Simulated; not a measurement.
Reactions of C₄H₁₂N₂ (`CC(C)(N)CN`).

Gas-phase electronic energies from the program, PBE0-D4/def2-TZVP geometries. CCSD(T)/CBS is the MP2 limit (def2-TZVPP, def2-QZVPP) plus CCSD(T) − MP2 in def2-TZVPP, frozen cores. This one scheme is used for every species, atoms too. DFT in def2-TZVPP. No spin–orbit coupling; open shells (•) take unrestricted orbitals. Spin–orbit coupling would lower the free atoms: a little for C. Elements past krypton have def2 core potentials. For Sb, Se outer-core shells are correlated without core-valence functions, so the limit isn't a true one: a few kJ/mol of doubt a bond, and 10 to 20 or more in all where bonds break to atoms. Scalar relativity is left out up to krypton. One conformer a species, not always the lowest.

```
                                                      reaction  PBE0-D4 (eV)
`CC(C)(N)CN` + `[CH3][SbH][SH]` → `C[S][SbH][CH3]` + `CC(N)CN`          0.23
                         `CC(C)(N)CN` + H₂ → `CC(C)N` + CH₃NH₂         -0.41
    `CC(C)(N)CN` + `O[SiH2][SeH]` → `C[Se][SiH2]O` + `CC(N)CN`          0.21
                     `CC(C)(N)CN` + CH₄ → `CC(C)(C)N` + CH₃NH₂          0.22
                  `CC(C)(N)CN` → `[CH2]` (triplet) + `CC(N)CN`          4.59
                            `CC(C)(N)CN` → 4 C• + 12 H• + 2 N•         71.50
               `CC(C)(N)CN` + `OB(F)F` → `COB(F)F` + `CC(N)CN`          0.66
                           `CC(C)(N)CN` + H₂ → `CC(N)CN` + CH₄         -0.61
             `CC(C)(N)CN` + `CBOC=O` → `CB(C)OC=O` + `CC(N)CN`         -0.42
                         `CC(C)(N)CN` + H₂ → `CC(C)(C)N` + NH₃         -0.92
```

(1) Give the CCSD(T)/CBS values in the same order. (Estimate.)

Largest T1 diagnostic: 0.015, for `CBOC=O`.

## Answers

(1) Computed: 0.27, -0.37, 0.25, 0.20, 4.66, 71.12, 0.71, -0.55, -0.36, -0.95 eV.

Wall times of runs on species here (2 to 18 atoms): PBE0-D4/def2-TZVPP single point (17 runs), 0.05 to 22 s each on 2 to 4 threads, plus one NVIDIA H100 GPU for one of the runs; PBE0-D4/def2-TZVP vibrational analysis (14 runs), 0.15 s to 5.1 min each on 2 to 4 threads. They ran on various AMD EPYC, Arm Neoverse and Intel Xeon processors (where recorded). Some hosts and some GPUs were shared, so the times are rough. The program was a development build.
